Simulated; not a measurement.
Ga IV, 28 electrons, occupied as [Ne] 3s1.75 3p6 3d10 4p0.25 (fractional occupations, a model configuration). All-electron calculation, scalar-relativistic Kohn-Sham, LDA (Slater exchange, Perdew-Zunger correlation), spin-unpolarised, spherical densities, point nucleus. Program: a radial shooting solver on a logarithmic mesh with Libxc functionals.

Radial electron density D(r) = 4 pi r^2 rho(r):

r (bohr),D(r) (e/bohr)
0.001624,0.7190
0.002148,1.201
0.002842,1.985
0.003761,3.235
0.004936,5.109
0.006531,7.987
0.008642,12.09
0.01143,17.57
0.01513,24.15
0.02002,30.92
0.02649,36.15
0.03477,37.89
0.046,35.59
0.06086,31.58
0.08053,31.00
0.1066,36.64
0.141,43.17
0.1865,40.82
0.2448,29.67
0.324,21.55
0.4286,23.83
0.5672,26.31
0.7504,20.18
0.9929,10.45
1.314,3.873
1.724,1.174
2.282,0.3100
3.019,0.07926
3.994,0.01454
5.285,0.001180

D(r) has 3 maxima, at r = 0.0339, 0.154, 0.541 bohr, and minima at 0.0726, 0.343 bohr, inside which lie 2.10, 10.96 electrons.

Run time: the calculation behind this took 0.13 s of wall time on one thread (processor not recorded).
